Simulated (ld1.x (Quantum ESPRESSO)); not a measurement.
# An odd input for ld1.x (Quantum ESPRESSO) 7.5 (Pa)

Command:

```bash
ld1.x < Pa.in > Pa.out
```

Input:

```
&input
   title='Pa', zed=91., rel=1, dft='PBEE', iswitch=3,
   config='[Rn] 5f2 6d1 7s1 7p1',
   nld=4, rlderiv=2.95, eminld=-9.0, emaxld=5.0, deld=0.04
 /
 &inputp
   pseudotype=3, lpaw=.true., tm=.true., lloc=-1, rcloc=2.50,
   nlcc=.true., new_core_ps=.true., rcore=0.70,
   which_augfun='PSQ', rmatch_augfun_nc=.true.,
   file_pseudopw='Pa.UPF', file_wfcaegen='ae.wfc', file_wfcncgen='nc.wfc', file_beta='beta', file_chi='chi', file_wfcusgen='us.wfc'
 /
8
6S  1  0   2.00   0.00  1.90  1.95  0.0
7S  2  0   1.00   0.00  1.90  1.95  0.0
6P  2  1   6.00   0.00  2.40  2.70  0.0
7P  3  1   1.00   0.00  2.40  2.70  0.0
5D  3  2  10.00   0.00  1.20  1.25  0.0
6D  4  2   1.00   0.00  1.20  1.25  0.0
5F  4  3   2.00   0.00  1.90  2.30  0.0
5F  4  3   0.00   0.70  1.90  2.30  0.0
 &test
   configts(1)='5d10 5f2 6s2 6p6 6d1 7s1 7p1'
 /
```

This is an input that runs to its end, with one change: functional typed as PBEE.

Task: How does the run end?

Result: The program runs through. The occupied levels of the test differ from the all-electron ones by at most 0.00004 Ry (unchanged input: 0.00009 Ry). All-electron levels move: 5d -6.250 Ry (was -6.941), 5f -0.164 Ry (was -0.269), 6s -3.322 Ry (was -3.457), 6p -1.713 Ry (was -1.745). Messages: warning: convergence not achieved.

```
     eps = 7.5E-16  iter =  8

     Etot =  -53625.075919 Ry,  -26812.537960 Ha, -729606.326652 eV
     Etotps =  -404.161611 Ry,    -202.080805 Ha,   -5498.898849 eV

     Ekin =     625.289452 Ry,     312.644726 Ha,    8507.496392 eV
     Encl =   -1299.029095 Ry,    -649.514547 Ha,  -17674.191222 eV
     Ehrt =     296.271561 Ry,     148.135781 Ha,    4030.979945 eV
     Ecxc =     -26.693529 Ry,     -13.346764 Ha,    -363.183963 eV
     (Ecc =      -1.396297 Ry,      -0.698148 Ha,     -18.997583 eV)

     ---------------------- End of pseudopotential test ----------------------
```

Of two timed runs behind this, the shorter took 5.2 s of wall time and the longer 6.9 s, on one thread (processor not recorded).
